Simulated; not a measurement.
Reactions of CH$_{4}$O$_{3}$ (`OC(O)O`).

Gas-phase electronic energies from the program, PBE0-D4/def2-TZVP geometries. CBS: MP2 limit from def2 TZ/QZ plus the TZ coupled-cluster correction, frozen cores. This one scheme is used for every species, atoms too. DFT in def2-TZVPP. No spin–orbit coupling; open shells (•) take unrestricted orbitals. Spin–orbit coupling would lower the free atoms: a little for C, O. One conformer a species, not always the lowest.

| reaction | HF/CBS(def2) (kcal/mol) | ωB97X-V (kcal/mol) | r2SCAN-D4 (kcal/mol) |
| --- | --- | --- | --- |
| `OC(O)O` → C• + 4 H• + 3 O• | 484.0 | 731.5 | 732.3 |
| `OC(O)O` + H₂ → `OCO` + H₂O | -12.7 | -9.6 | -8.7 |
| `OC(O)O` + `BO` → `BOC(O)O` + H₂O | 2.1 | 1.6 | 1.5 |
| `OC(O)O` + `N[SiH3]` → `OC(O)N[SiH3]` + H₂O | 4.0 | 1.8 | 2.0 |
| `OC(O)O` + HCl → `OC(O)Cl` + H₂O | 8.1 | 5.5 | 4.6 |

Problem. Give the CCSD(T)/CBS values in the same order. (Estimate.)

Solution. The calculation gave: 734.2, -12.1, 0.4, 0.0, 3.9 kcal/mol.

Largest T1 diagnostic: 0.014, for `BO`.

Wall-clock times of runs on species here: PBE0-D4/def2-TZVP vibrational analysis (7 runs), 0.15 to 63 s each. They ran on 2 to 4 threads of Arm Neoverse V2 (where recorded). Some shared hosts; development build.
